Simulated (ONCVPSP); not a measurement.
## PBEsol ONCV dataset for indium (In), scalar-relativistic all-electron reference.

Input for ONCVPSP 4.0.1:

```
# ATOM AND REFERENCE CONFIGURATION
# atsym  z   nc   nv     iexc    psfile
  In 49.00    8    2  -116133      upf
#
#   n    l    f
    1    0    2.00
    2    0    2.00
    2    1    6.00
    3    0    2.00
    3    1    6.00
    3    2   10.00
    4    0    2.00
    4    1    6.00
    4    2   10.00
    5    0    1.00
#
# PSEUDOPOTENTIAL AND OPTIMIZATION
# lmax
    2
#
#   l,   rc,      ep,       ncon, nbas, qcut
    0    2.00    0.00    5    8    3.80
    1    1.95    0.40    3    7    3.70
    2    1.40    0.00    4    9    9.40
#
# LOCAL POTENTIAL
# lloc, lpopt,  rc(5),   dvloc0
    4    5    1.30    0.00
#
# VANDERBILT-KLEINMAN-BYLANDER PROJECTORs
# l, nproj, debl
    0    2    2.40
    1    2    3.20
    2    3    2.70
#
# MODEL CORE CHARGE
# icmod, fcfact, rcfact
    1    0.30    0.00
#
# LOG DERIVATIVE ANALYSIS
# epsh1, epsh2, depsh
   -3.00    5.00    0.02
#
# OUTPUT GRID
# rlmax, drl
    6.00    0.01
#
# TEST CONFIGURATIONS
# ncnf
    4
# nvcnf
#   n    l    f
    3
    4    2   10.00
    5    0    2.00
    5    1    1.00
#
    2
    4    2   10.00
    5    0    2.00
#
    2
    4    2   10.00
    5    0    0.00
#
    3
    4    2    9.00
    5    0    2.00
    5    1    1.00
#
```

Command:

```bash
oncvpsp.x < In.dat > In.out
```

The program printed (shortened: citation, most of the input echo, consistency checks and plot data are left out):

```
ONCVPSP  (Optimized Norm-Conservinng Vanderbilt PSeudopotential)
scalar-relativistic version 4.0.1

#   n    l    f        energy (Ha)
    1    0    2.00    -1.0200783E+03
    2    0    2.00    -1.5330848E+02
    2    1    6.00    -1.3769465E+02
    3    0    2.00    -2.9620763E+01
    3    1    6.00    -2.4508352E+01
    3    2   10.00    -1.6565380E+01
    4    0    2.00    -5.0567371E+00
    4    1    6.00    -3.5322457E+00
    4    2   10.00    -1.3426254E+00
    5    0    1.00    -8.7037511E-01

Reference configufation results
  iterations    23
  all-electron total energy (Ha)   -5.87805377D+03

Begin loop to  construct optimized pseudo wave functions
and semi-local pseudopoentials for all angular momenta

   Wellstate for l =  0  n =  7
     eigenvalue =   1.5296
     asymptotic potential =   2.0296
     half-point radius =  3.7058

Calculating optimized projector #   1

 for l=   0

    Fraction of norm inside rc  0.365488
    Optimizing pswf for qcut=   3.79 a_B^-1,  ecut=   7.18 Ha
    Residual kinetic energy error=  1.14D-03 Ha

    Energy error per electron        Cutoff
         Ha          eV             Ha
         0.01000     0.27211        3.96
         0.00100     0.02721       10.07
         0.00010     0.00272       37.55
         0.00001     0.00027       43.78

Calculating optimized projector #   2

 for l=   0

    Fraction of norm inside rc  0.084769
    Optimizing pswf for qcut=   3.79 a_B^-1,  ecut=   7.18 Ha
    Residual kinetic energy error=  4.10D-03 Ha

    Energy error per electron        Cutoff
         Ha          eV             Ha
         0.01000     0.27211        6.51
         0.00100     0.02721        8.17
         0.00010     0.00272        9.93
         0.00001     0.00027       17.41

WARNING wellstate: moderately localized bound state found for n= 5 l=  1
WARNING scattering state with energy  0.05000000
WARNING will be used for the first projector

   Wellstate for l =  1  n =  6
     eigenvalue =   0.0500
     asymptotic potential =   0.5500
     half-point radius =  4.9281

   Wellstate for l =  1  n =  7
     eigenvalue =   3.2500
     asymptotic potential =   3.7500
     half-point radius =  3.0607

Calculating optimized projector #   1

 for l=   1

    Fraction of norm inside rc  0.107467
    Optimizing pswf for qcut=   3.69 a_B^-1,  ecut=   6.81 Ha
    Residual kinetic energy error=  4.50D-04 Ha

    Energy error per electron        Cutoff
         Ha          eV             Ha
         0.01000     0.27211        3.55
         0.00100     0.02721        6.11
         0.00010     0.00272       11.83
         0.00001     0.00027       32.96

Calculating optimized projector #   2

 for l=   1

    Fraction of norm inside rc  0.083120
    Optimizing pswf for qcut=   3.69 a_B^-1,  ecut=   6.81 Ha
    Residual kinetic energy error=  5.06D-02 Ha

    Energy error per electron        Cutoff
         Ha          eV             Ha
         0.01000     0.27211        9.87
         0.00100     0.02721       23.40
         0.00010     0.00272       58.40

   Wellstate for l =  2  n =  6
     eigenvalue =   1.3574
     asymptotic potential =   1.8574
     half-point radius =  3.2868

   Wellstate for l =  2  n =  7
     eigenvalue =   4.0574
     asymptotic potential =   4.5574
     half-point radius =  2.9696

Calculating optimized projector #   1

 for l=   2

    Fraction of norm inside rc  0.736102
    Optimizing pswf for qcut=   9.39 a_B^-1,  ecut=  44.12 Ha
    Residual kinetic energy error=  2.41D-05 Ha

    Energy error per electron        Cutoff
         Ha          eV             Ha
         0.01000     0.27211       28.86
         0.00100     0.02721       35.61
         0.00010     0.00272       40.91
         0.00001     0.00027       66.46

Calculating optimized projector #   2

 for l=   2

    Fraction of norm inside rc  0.048516
    Optimizing pswf for qcut=   9.39 a_B^-1,  ecut=  44.12 Ha
    Residual kinetic energy error=  1.63D-05 Ha

    Energy error per electron        Cutoff
         Ha          eV             Ha
         0.01000     0.27211       25.33
         0.00100     0.02721       33.44
         0.00010     0.00272       39.79
         0.00001     0.00027       45.88

Calculating optimized projector #   3

 for l=   2

    Fraction of norm inside rc  0.050039
    Optimizing pswf for qcut=   9.39 a_B^-1,  ecut=  44.12 Ha
    Residual kinetic energy error=  6.60D-05 Ha

    Energy error per electron        Cutoff
         Ha          eV             Ha
         0.01000     0.27211       28.39
         0.00100     0.02721       36.70
         0.00010     0.00272       43.05
         0.00001     0.00027       59.15

Construct Vanderbilt / Kleinmman-Bylander projectors

B matrix Hermiticity error, ll=   0
   1   2   -1.4458E-04

  Orthonormal projector coefficients  7.2417E+00  4.3820E+00

B matrix Hermiticity error, ll=   1
   1   2    1.3646E-04

  Orthonormal projector coefficients  7.4997E+00  1.0960E+00

B matrix Hermiticity error, ll=   2
   1   2   -2.9919E-04
   1   3    5.1557E-04
   2   3    1.1624E-04

  Orthonormal projector coefficients -7.1825E+00 -1.8609E+00 -5.4256E-01

Model core correction analysis
  based on d2Exc/dn_idn_j

d2excae - all-electron derivatives

   -2.097325D-02   -5.695200D-03
   -6.479714D-03   -8.626004D-03

d2excps - pseudofunction derivatives with no core correction

   -3.381169D-02   -7.032075D-03
   -8.010634D-03   -9.582221D-03

rms 2nd derivative error    6.516723E-03

Polynomial model core charge

d2excps - pseudofunction derivatives with core correction

   -2.397171D-02   -6.082646D-03
   -6.866992D-03   -8.690879D-03

rms 2nd derivative error    1.524390E-03

Pseudoatom total energy  -56.397070

Diagnostic tests using Vanderbilt-Kleinman-Bylander pseudopotentials
  1 or more projectors used as specified by nproj input data

   l    rcore       rmatch      e in        delta e   norm test  slope test

   0   2.0112156   2.0722805  -0.8703751  -0.0000017   1.0000496   1.0001405
run_diag: lschvkbbe ERROR   2   2   0  60  1.52962489E+00  1.32666240E+00
   0   2.0112156   2.0722805   1.5296249  -0.2029625   0.5397928   0.2426779

   1   1.9519502   2.0112156   0.0500000  -0.0000308   1.0000359   1.0000359
   1   1.9519502   2.0112156   3.2500000  -0.0001561   1.0001407   1.0001407

   2   1.4046877   1.4473371  -1.3426254  -0.0000400   1.0001533   1.0001423
   2   1.4046877   1.4473371   1.3573746  -0.0000082   1.0004237   1.0004237
   2   1.4046877   1.4473371   4.0573746  -0.0000157   1.0005035   1.0005035

 Testing for bound ghosts
   n   l    E NL Schr. Eq   E Basis Diag.   E Cutoff

       0                       -3.713320     64.41  WARNING - GHOST(-)
   1   0       -0.870377       -0.869016     64.41

   2   1       -0.595153       -0.584968     58.04

   3   2       -1.342665       -1.341983    281.05

 Testing for highly-localized positive-energy ghosts
       l    <radius>/rc     E Basis Diag.   E Cutoff

       1        0.416643        2.610609     58.04  WARNING - GHOST(+)

Test configuration 0

   n   l     f        eae           eps        diff
   1   0  2.0000-1020.07826047
   2   0  2.0000 -153.30848233
   2   1  6.0000 -137.69465291
   3   0  2.0000  -29.62076291
   3   1  6.0000  -24.50835194
   3   2 10.0000  -16.56537994
   4   0  2.0000   -5.05673709
   4   1  6.0000   -3.53224570
   4   2 10.0000   -1.34262544   -1.34266545   -4.00D-05
   5   0  1.0000   -0.87037511   -0.87037683   -1.71D-06

    Total energies and differences
      AE_ref= -5.87805377D+03  AE_tst= -5.87805377D+03  dif=  0.00D+00
      PS_ref= -5.63970703D+01  PS_tst= -5.63970703D+01  dif=  7.11D-15
      PSP excitation error= -7.11D-15

Test configuration 1

   n   l     f        eae           eps        diff
   1   0  2.0000-1019.40761913
   2   0  2.0000 -152.64411372
   2   1  6.0000 -137.02982761
   3   0  2.0000  -28.95610255
   3   1  6.0000  -23.84368892
   3   2 10.0000  -15.90107911
   4   0  2.0000   -4.39176215
   4   1  6.0000   -2.86713883
   4   2 10.0000   -0.68321115   -0.68578278   -2.57D-03
   5   0  2.0000   -0.30339436   -0.30239630    9.98D-04
   5   1  1.0000   -0.09256510   -0.09361843   -1.05D-03

    Total energies and differences
      AE_ref= -5.87805377D+03  AE_tst= -5.87895926D+03  dif= -9.05D-01
      PS_ref= -5.63970703D+01  PS_tst= -5.73038656D+01  dif= -9.07D-01
      PSP excitation error=  1.30D-03

Test configuration 2

   n   l     f        eae           eps        diff
   1   0  2.0000-1019.68471427
   2   0  2.0000 -152.91972219
   2   1  6.0000 -137.30561248
   3   0  2.0000  -29.23151683
   3   1  6.0000  -24.11911570
   3   2 10.0000  -16.17643339
   4   0  2.0000   -4.66723114
   4   1  6.0000   -3.14276947
   4   2 10.0000   -0.95816426   -0.95988232   -1.72D-03
   5   0  2.0000   -0.55067969   -0.55011839    5.61D-04

    Total energies and differences
      AE_ref= -5.87805377D+03  AE_tst= -5.87876225D+03  dif= -7.08D-01
      PS_ref= -5.63970703D+01  PS_tst= -5.71053450D+01  dif= -7.08D-01
      PSP excitation error= -2.03D-04

Test configuration 3

   n   l     f        eae           eps        diff
   1   0  2.0000-1020.50966237
   2   0  2.0000 -153.73337098
   2   1  6.0000 -138.11992778
   3   0  2.0000  -30.04600375
   3   1  6.0000  -24.93357995
   3   2 10.0000  -16.99025464
   4   0  2.0000   -5.48125452
   4   1  6.0000   -3.95631600
   4   2 10.0000   -1.75923796   -1.75732724    1.91D-03

    Total energies and differences
      AE_ref= -5.87805377D+03  AE_tst= -5.87701500D+03  dif=  1.04D+00
      PS_ref= -5.63970703D+01  PS_tst= -5.53575385D+01  dif=  1.04D+00
      PSP excitation error= -7.59D-04

Test configuration 4

psatom: WARNING lschvkbb convergence error n,l,iter=   1   0  43
ea(ii),et,emin,emax -9.236449E-01 -9.260407E-01 -9.260407E-01 -9.260407E-01
run_config: WARNING for fully non-local PS atom, stg. 1
 WARNING no output for configuration 5
```

Note: ghosts flagged at negative energy: s at -101.0 eV; GHOST(+) flagged for p at 71.0 eV. A true bound ghost makes a file unfit for plane-wave use.

The run took about 5.9 s on one core of a shared server CPU.
